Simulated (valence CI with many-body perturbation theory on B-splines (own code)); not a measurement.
# Ra24+: input, log and results

Computed by valence CI with perturbative core correlation (CI+MBPT): four valence electrons over a frozen Dirac-Fock core [Kr] 4d10 4f14, a basis of 5 s, 5 p, 3 d, 2 f functions for each j, with the one-electron correlation potential Σ1 (screened to all orders), the two-electron term Σ2, the three-electron term Σ3, Breit, model QED; selected single and double excitations, second order for the rest, scaled by the run's own slope (own B-spline code, finite nucleus).

Command, and the settings that its task file holds:

```sh
python run_cv.py task.json out
```

```
atom Ra  Z=88  mass_number=226  rms_radius_fm=5.7211
core [Kr] 4d10 4f14
valence 5s2 5p2
avg = 1
basis = S
breit = 1
cap = 10000
capref = 1200
cscale = 1
de = 0.0
dress = 0
eps = 2e-08
extrap = 1
h = 0.27
hh = 1
l2 = 3
lcore = 6
maxit = 60
n2 = 5
natural = 0
nlev = 20
nno = [2, 2, 1, 1, 0]
nroot = 26
nsp = [3, 3, 2, 1, 0]
pt2 = 1
qed = 1
rpa = 1
s1 = 1
s2 = 1
s3 = 1
screen = 1
tol = 2e-05
whole = 1
```

It took 39 s on 1 thread of Intel(R) Xeon(R) 6975P-C (Granite Rapids), on a shared host.

Log. The first blocks belong to the next ion, which gives the ionisation energy. Fields: 2J, parity (1 odd), roots, reference size, generating configurations, candidates as configurations/state functions, variational space P, stored matrix elements, Davidson steps; e2 is the range of second-order energies in hartree. The first line gives the box (bohr), its intervals, the orbitals and the steps of their self-consistent field. Window is the range of levels sought, series limit the energy at which the first omitted orbital would enter, core excitation an estimate of the first excitation out of the core, left out the lowest levels not solved, and shifts from estimates the range by which levels moved from their first estimate, all in cm⁻¹.

```
rmax 6.0 intervals 59 orbitals 25 references ['5s2 5p2', '5s 5p3', '5s2 5p 5d', '5p4', '5s 5p2 5d'] scf 4 t 0.8
2J=1 par=1 roots 2 ref 37 generators 5 cand 519/754 P 323/463 nnz 0 it 0
2J=1 par=1 roots 2 ref 37 generators 13 cand 504/716 P 388/560 nnz 0 it 0
   second order: generators 17 cand 500/704 e2 -0.00000 -0.00000
reference levels 492, estimated 17, window 921664 1/cm; series limit 3422220, core excitation 1152080
2J=0 par=0 roots 2 ref 27 generators 6 cand 826/1282 P 459/640 nnz 0 it 0
2J=0 par=0 roots 2 ref 27 generators 9 cand 1283/2157 P 620/905 nnz 0 it 0
   second order: generators 18 cand 1837/3183 e2 -0.00001 -0.00000
2J=2 par=0 roots 1 ref 45 generators 3 cand 978/3852 P 357/1068 nnz 0 it 0
2J=2 par=0 roots 1 ref 45 generators 6 cand 1137/4589 P 468/1436 nnz 0 it 4
   second order: generators 12 cand 1884/7642 e2 -0.00001 -0.00001
2J=4 par=0 roots 2 ref 63 generators 6 cand 1129/5326 P 514/1634 nnz 0 it 4
2J=4 par=0 roots 2 ref 63 generators 12 cand 1254/6502 P 656/2219 nnz 0 it 4
   second order: generators 22 cand 2034/11310 e2 -0.00002 -0.00001
2J=4 par=1 roots 2 ref 71 generators 7 cand 878/3689 P 744/2614 nnz 9.2e+05 it 3
2J=4 par=1 roots 2 ref 71 generators 14 cand 1299/7062 P 832/2956 nnz 1.1e+06 it 4
   second order: generators 24 cand 1874/10167 e2 -0.00001 -0.00001
2J=2 par=1 roots 2 ref 60 generators 8 cand 857/3312 P 751/2111 nnz 0 it 3
2J=2 par=1 roots 2 ref 60 generators 15 cand 1613/6716 P 902/2650 nnz 8.5e+05 it 5
   second order: generators 25 cand 2008/8357 e2 -0.00001 -0.00001
left out: unestimated 1571872, estimated 1191652, shifts from estimates -18 to 5
operators 3.8
```

The Davidson iterations converged. The settings are bad on purpose, so the numbers may not be properties of the ion.

No measured levels were compared; by estimate levels hold to about 250 cm⁻¹ or 0.2 % of their energy and the worst to 1 %, as in measured heavy ions of charge 2 to 7. The list stops below the first excitations out of the core.

- Valence energy: -117.3397 hartree
- Ionisation energy: 720.49 eV (NIST: 740 ± 40 eV (theoretical))
- Reference configurations for the orbitals: 5s2 5p2, 5s 5p3, 5s2 5p 5d, 5p4, 5s 5p2 5d
- Radial orbitals: 25
- Box radius: 5.973 bohr
- Largest variational space: 2956
- Lowest levels: (5s^2 5p1/2^2) J=0 0, (5s^2 5p1/2 5p3/2) J=1 383970, (5s^2 5p1/2 5p3/2) J=2 403510, (5s^2 5p3/2^2) J=2 802710, (5s^2 5p3/2^2) J=0 844980, (5s 5p1/2^2 5p3/2) J=2 847640, (5s 5p1/2^2 5p3/2) J=1 910990 cm⁻¹

Levels are named by their leading jj configuration (3d3/2^4 stands for four electrons in 3d with j = 3/2), which in mixed levels can hold well under half, so a name can repeat and another be missing.
